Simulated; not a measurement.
`C[O][InH][CH2]F` + `CC#N` → `C[O][InH][C]#N` + `CCF` at 500 K and 1 bar (formal exchange of groups at the In–C bond).

Program: an electronic-structure code. Geometries: PBE0-D4/def2-TZVP. ΔE: electronic, gas phase. CBS: MP2 limit from def2 TZ/QZ plus the TZ coupled-cluster correction, frozen cores. This one scheme is used for every species. Elements past krypton have def2 core potentials. For In outer-core shells are correlated without core-valence functions, which leaves a few kJ/mol of doubt a bond. One conformer a species, not always the lowest.

| species | CCSD(T)/CBS energy (Eh) | H − E (kJ/mol) | S (J/(mol·K)) |
| --- | --- | --- | --- |
| `C[O][InH][CH2]F` | -444.45605 | 250.5 | 467.4 |
| `CC#N` | -132.59492 | 143.3 | 273.0 |
| `C[O][InH][C]#N` | -398.17531 | 191.1 | 434.3 |
| `CCF` | -178.90141 | 205.5 | 299.6 |

H − E and S are ideal-gas, rigid-rotor, harmonic terms from PBE0-D4/def2-TZVP, for one conformer and one mirror image of each species. 1 Eh = 2625.50 kJ/mol, R = 8.31446 J/(mol·K).

Problem. By hand: ΔE, ΔH, ΔS and ΔG.

Solution. ΔE = (-398.17531) + (-178.90141) − (-444.45605) − (-132.59492) = -0.02575 Eh = -67.6 kJ/mol. Δ(H − E) = 191.1 + 205.5 − 250.5 − 143.3 = 2.8, so ΔH = -64.8 kJ/mol. ΔS = 434.3 + 299.6 − 467.4 − 273.0 = -6.5 J/(mol·K). ΔG = -64.8 − 500 × (-6.5)/1000 = -61.5 kJ/mol.

Problem. By hand: the equilibrium constant, and the temperature at which ΔG would vanish if ΔH and ΔS stayed fixed.

Solution. log₁₀ K = −ΔG/(RT ln 10) = 6.4. ΔG = 0 at ΔH/ΔS = 9969 K, far beyond where these terms or the molecules hold.

The number of gas molecules stays the same, so ΔS is small and ΔH decides. A doubt of 5 kJ/mol in ΔE shifts log₁₀ K by 0.5 here. Other conformers and mirror images would add mixing entropy, several J/(mol·K) or more a flexible species. Modes under 60 cm⁻¹, often nearly free rotors, make the harmonic entropy too high. These are equilibria of isolated gas molecules and say nothing of rates. Largest T1 diagnostic: 0.017 (customary marks: 0.02 for closed shells, 0.045 for open ones).

Wall-clock times of runs on species here (6 to 11 atoms): PBE0-D4/def2-TZVP relaxation (4 runs), 2.1 to 24 s each; PBE0-D4/def2-TZVP vibrational analysis (4 runs), 12 s to 2.3 min each. They ran on 2 to 4 threads of various Arm Neoverse and Intel Xeon processors (where recorded). Some hosts were shared, so the times are rough. The program was a development build.
